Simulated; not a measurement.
`BN([SiH3])CC=C` + HBr → `BBr` + `C=CCN[SiH3]`  (ligand exchange at a B–N bond)

Program: an electronic-structure code. Geometries: PBE0-D4/def2-TZVP. ΔE: electronic, gas phase. CBS: MP2 limit from def2 TZ/QZ plus the TZ coupled-cluster correction, frozen cores. Functionals use def2-TZVPP. For Br outer-core shells are correlated without core-valence functions, which leaves a few kJ/mol of doubt a bond. Scalar relativity is left out up to krypton. Each species was taken in one conformer, which may not be the lowest.

```csv
level,ΔE (kcal/mol)
PBE-D4,14.2
BLYP-D4,15.2
BLYP,12.3
HF/def2-SVP,11.9
HF/def2-TZVPP,10.0
CCSD/def2-TZVPP,14.0
SCS-MP2/def2-QZVPP,13.7
HF/CBS(def2),10.2
```

(1) What does CCSD(T)/CBS give? (An estimate is asked.)

(2) What do rigid-rotor, harmonic-oscillator terms from PBE0-D4/def2-TZVP frequencies (298.15 K, 1 bar) make of the CCSD(T)/CBS value? (Estimate.)

Largest T1 diagnostic among the species: 0.012.

Results:

(1) The calculation gave: +14.0 kcal/mol. The listed levels differ from it by 0.2, 1.2, -1.7, -2.1, -4.0, 0.0, -0.3, -3.8 kcal/mol.

(2) Computed: ΔZPE = +1.2 kcal/mol, ΔH = +15.1 kcal/mol, ΔS = 31 J/(mol·K), ΔG = +12.9 kcal/mol.

In def2-TZVPP, CCSD(T) changes the Hartree–Fock value by +4.7 kcal/mol (the triples alone add +0.7 kcal/mol) and MP2 changes it by +4.5 kcal/mol. At CCSD(T), def2-SVP lies +3.7 kcal/mol from the extrapolated value and def2-TZVPP +0.7 kcal/mol. Leaving LDA and LC-ωPBE aside and taking each functional with its dispersion term where it has one, the values, not all of them listed here, spread over 1.9 kcal/mol, from PBE-QIDH to CAM-B3LYP-D4. LDA lies +4.2 kcal/mol from PBE without D4.

CCSD(T)/CBS has its own doubt, a few kJ/mol and more with outer-core shells, so smaller differences from it don't rank the levels.

Wall-clock times of runs on species here (2 to 16 atoms): BLYP-D4/def2-TZVPP single point (4 runs), 0.44 to 2.9 s each; CAM-B3LYP-D4/def2-TZVPP single point (4 runs), 0.53 to 4.8 s each; PBE0-D4/def2-TZVP relaxation (4 runs), 2.5 to 67 s each; CCSD(T)/def2-TZVPP single point (4 runs), 0.89 s to 6.2 min each. They ran on 2 to 4 threads of AMD EPYC 7R13 or AMD EPYC 9R45 (where recorded). Some hosts were shared, and the program was a development build.
